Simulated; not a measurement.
`OC([SiH3])O[SiH3]` + `C#CN` → `C#CN[SiH3]` + `OC(O)[SiH3]`  (ligand exchange at the Si–O bond)

Isolated molecules relaxed with PBE0-D4/def2-TZVP; ΔE leaves out vibrations. CCSD(T)/CBS is the MP2 limit (def2-TZVPP, def2-QZVPP) plus CCSD(T) − MP2 in def2-TZVPP, frozen cores. This one scheme is used for every species. Functionals use def2-TZVPP. B3LYP here is the variant with VWN-RPA as its local correlation; programs differ in this. One conformer a species, not always the lowest.

`OC([SiH3])O[SiH3]`:

Cartesian coordinates in Å:
```
O 0.852 -0.522 -1.244
C -0.099 -0.555 -0.209
Si 0.424 -1.699 1.228
O -0.328 0.726 0.331
Si -0.726 2.018 -0.629
H 1.712 -0.310 -0.866
H -1.013 -0.918 -0.696
H -0.530 -1.604 2.359
H 1.779 -1.255 1.658
H 0.498 -3.101 0.742
H -1.310 3.026 0.286
H -1.720 1.597 -1.653
H 0.461 2.599 -1.306
```

`C#CN`:

```xyz
6

C    -0.030   -0.294    1.415
C    -0.069   -0.074    0.234
N    -0.175    0.149   -1.087
H     0.009   -0.487    2.459
H    -0.164    1.121   -1.358
H     0.431   -0.415   -1.664
```

`C#CN[SiH3]`:

```xyz
9

C    -1.044   -1.883    0.975
C    -0.876   -0.838    0.404
N    -0.630    0.317   -0.222
Si    0.973    0.954   -0.461
H    -1.205   -2.805    1.478
H    -1.437    0.816   -0.563
H     0.775    2.235   -1.182
H     1.647    1.183    0.841
H     1.797    0.021   -1.269
```

`OC(O)[SiH3]`:

```xyz
10

O    -0.228   -0.709   -1.445
C    -0.161    0.359   -0.537
O     1.013    1.121   -0.703
Si   -0.293   -0.379    1.220
H    -0.223   -0.346   -2.338
H    -0.970    1.078   -0.716
H     1.767    0.556   -0.505
H    -1.474   -1.268    1.354
H    -0.388    0.734    2.198
H     0.957   -1.147    1.472
```

**Question.** Is it downhill or uphill in electronic energy at CCSD(T)/CBS, and by how much? (Best estimate.)

**Answer.** Computed: Uphill: ΔE = +8.0 kcal/mol.

**Question.** What do these levels give: r2SCAN-D4, PBE0-D4, B3LYP-D4, r2SCAN, PBE0, B3LYP, HF/def2-TZVPP, MP2/def2-TZVPP, CCSD/def2-TZVPP, CCSD(T)/def2-TZVPP, HF/def2-QZVPP, SCS-MP2/def2-QZVPP? (Estimate.)

**Answer.** Computed: r2SCAN-D4 8.4, PBE0-D4 7.4, B3LYP-D4 8.5, r2SCAN 8.2, PBE0 7.1, B3LYP 7.9, HF/def2-TZVPP 8.8, MP2/def2-TZVPP 8.0, CCSD/def2-TZVPP 8.2, CCSD(T)/def2-TZVPP 8.2, HF/def2-QZVPP 8.8, SCS-MP2/def2-QZVPP 8.1 kcal/mol.

Largest T1 diagnostic among the species: 0.013.

Wall-clock times of runs on species here (6 to 13 atoms): PBE0-D4/def2-TZVPP single point (4 runs), 0.6 to 4.6 s each on 2 to 4 threads; B3LYP-D4/def2-TZVPP single point (4 runs), 0.75 to 7.5 s each on 2 to 4 threads; MP2/def2-QZVPP single point (3 runs), 15 to 36 s each on 2 to 4 threads; PBE0-D4/def2-TZVP relaxation (4 runs), 4.1 to 61 s each on 2 to 4 threads; PBE0-D4/def2-TZVP vibrational analysis (3 runs), 15 s to 2.6 min each on 2 threads; CCSD(T)/def2-QZVPP single point, 2.9 min on 2 threads. They ran on AMD EPYC 7B13 or Arm Neoverse V1 (where recorded). Some hosts were shared, so the times are rough. The program was a development build.
